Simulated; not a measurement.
Rn3+, configuration [Hg] 6p3.

Method: scalar-relativistic Kohn-Sham, PBEsol, spin-polarised, spherical densities, point nucleus; open shells are filled with parallel spins first (spin-orbit coupling, left out, can overturn this in heavy ions); computed with a radial shooting solver on a logarithmic mesh with Libxc functionals.

Energy parts (eV):
total: -640782.92
kinetic: 735380.92
electron-nucleus: -1605883.83
Hartree: 240947.17
exchange-correlation: -11227.18

Orbitals (lengths in bohr, moments of r in powers of bohr; <r^-3> diverges for s and p1/2):
orbital  occ.  eigenvalue (eV)  <r^-3>
1s up       1        -98651.70       -
1s down     1        -98651.62       -
2s up       1        -17990.06       -
2s down     1        -17990.02       -
2p up       3        -15254.57   35850
2p down     3        -15254.51   35850
3s up       1        -4435.669       -
3s down     1        -4435.617       -
3p up       3        -3662.579    8471
3p down     3        -3662.521    8471
3d up       5        -2923.367   994.8
3d down     5        -2923.313   994.8
4s up       1        -1081.064       -
4s down     1        -1080.980       -
4p up       3        -828.0421    2142
4p down     3        -827.9523    2143
4d up       5        -550.6350   225.5
4d down     5        -550.5350   225.5
4f up       7        -248.2076   47.99
4f down     7        -248.0981   48.01
5s up       1        -233.0353       -
5s down     1        -232.8048       -
5p up       3        -159.0696   447.9
5p down     3        -158.8298   448.3
5d up       5         -77.4899   34.69
5d down     5         -76.9828   35.13
6s up       1         -51.9660       -
6s down     1         -49.6732       -
6p up       3         -35.6843   66.04
6p down     0         -33.0186   67.11

The highest occupied level is 6p up at -35.684 eV. Summed over all electrons, <r^2> = 48.36 bohr^2, which gives a Langevin (diamagnetic) susceptibility term of -38.3 x 10^-6 cm^3/mol. Spin moment in Bohr magnetons: 3.

The calculation behind this took 0.37 s on one thread (processor not recorded).
